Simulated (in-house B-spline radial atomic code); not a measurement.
**RPA and G0W0 on PBE0: Rn VIII (Rn7+)**

Configuration [Xe] 4f14 5d10 6s1, highest spin, mean-field start PBE0. Computed with a B-spline radial code for spherical atoms: all electrons, scalar-relativistic (spin-free one-electron X2C), finite nucleus, each spin shell either full or empty, empty states to l = 9 with an (l + 1/2)⁻⁴ tail; G0W0 by contour deformation at full frequency.

Without the two-electron picture change, the correlation of inner shells comes somewhat too large for so heavy an element.

Command:
```bash
python run_gw.py task.json out
```
Settings (radii: box in bohr, nucleus in fm):
```
Z                        86
electrons                79
configuration            [Xe] 4f14 5d10 6s1
hamiltonian              x2c
method                   pbe0
lmax                     9
rms_radius               5.6915
spin_polarised           True
box_radius               8.41
intervals                65
ion_configuration        [Xe] 4f14 5d10
```

Cost of the run: 21 s on 1 thread of Arm Neoverse N1, with other jobs on the host.

Energies (hartree):

| term | value |
| --- | --- |
| mean-field total | -23551.33174 |
| Hartree-Fock functional on these orbitals | -23545.24188 |
| direct second order | -7.9937 |
| second-order exchange | 1.9848 |
| SOSEX correction | 1.8885 |

**Question.** What is the RPA correlation energy, and what remains with SOSEX?

**Answer.** RPA gives -7.1552 hartree (-2.46 eV per electron); RPA + SOSEX gives -5.2668, and the second-order doubles -6.0089 hartree (no singles). SOSEX takes back 26 % of the RPA value.

Quasi-particle levels (eV):

| level | occupied | mean field | Σx - vxc | Σc | QP weight | G0W0 |
| --- | --- | --- | --- | --- | --- | --- |
| 6s up | yes | -99.99 | -2.65 | ? | ? | ? |
| 5d down | yes | -133.42 | -7.46 | -0.35 | 0.967 | -141.24 |
| 5d up | yes | -133.91 | -7.57 | -0.31 | 0.931 | -141.80 |
| 6s down | no | -95.37 | 7.52 | -3.17 | 0.972 | -91.02 |

G0W0 = mean field + (Σx - vxc) + Σc, with Σc (partial-wave tail included) taken at the quasi-particle energy. Only the outer levels were computed. Levels of low weight are left out.

**Question.** Where does G0W0 put 6s up?

**Answer.** At -105.10 eV, with Σc = -2.45 eV and a quasi-particle weight of 0.977. The tabulated removal energy is 102 ± 2.1 eV (NIST, tabulated theory); the calculation leaves out spin-orbit coupling, Breit and QED terms, and what these don't explain is the method's own error.

**Question.** What does it cost to remove one electron (to [Xe] 4f14 5d10) by differences of total energies, each species on its own start (correlation terms add to the Hartree-Fock functional)?

**Answer.** PBE0 104.74 eV, Hartree-Fock functional 102.31 eV, + RPA 104.86 eV, + RPA + SOSEX 104.19 eV, + second order 105.33 eV. Tabulated: 102 ± 2.1 eV (NIST, tabulated theory); the calculation leaves out spin-orbit coupling, Breit and QED terms, and what these don't explain is the method's own error.
